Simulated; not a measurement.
Mulliken charges of CH6AlBO, SMILES `OC[BH][AlH2]` from B3LYP/def2-TZVPP (PBE0-D4/def2-TZVP geometry).

| atom | x (Å) | y (Å) | z (Å) | charge (e) |
| --- | --- | --- | --- | --- |
| O1 | -1.247 | -1.099 | -1.646 | -0.331 |
| C2 | -0.229 | -0.342 | -1.020 | -0.010 |
| B3 | -0.407 | -0.169 | 0.513 | -0.046 |
| Al4 | 0.925 | 0.898 | 1.781 | 0.273 |
| H5 | -1.058 | -1.156 | -2.586 | 0.171 |
| H6 | 0.771 | -0.786 | -1.189 | 0.087 |
| H7 | -0.148 | 0.672 | -1.456 | 0.087 |
| H8 | -1.377 | -0.683 | 1.007 | 0.055 |
| H9 | 2.136 | 0.165 | 2.515 | -0.143 |
| H10 | 0.716 | 2.449 | 2.084 | -0.143 |

By hand: the dipole of these point charges (1 e Å = 4.8032 D).

Σ q r = (0.076, 0.001, -0.257) e Å, of length 0.268 e Å = 1.29 D.

How does the dipole of the full density compare? (Best estimate.)

The calculation gave: (0.187, 0.054, -0.340) e Å, 1.88 D; the point charges give 0.69 times that, at 15° from its direction.

Point charges leave out the atoms' own dipoles, such as those of lone pairs, and Mulliken's split depends on the basis, so the two needn't agree.

B3LYP here is the variant with VWN-RPA as its local correlation; programs differ in this.

Wall-clock times of runs on this molecule (10 atoms): PBE0-D4/def2-TZVPP single point, 3.3 s; PBE0-D4/def2-TZVP relaxation, 1.7 min; PBE0-D4/def2-TZVP vibrational analysis, 2.5 min. They ran on 2 threads of Arm Neoverse V2. The hosts were shared, so the times are rough. The program was a development build.
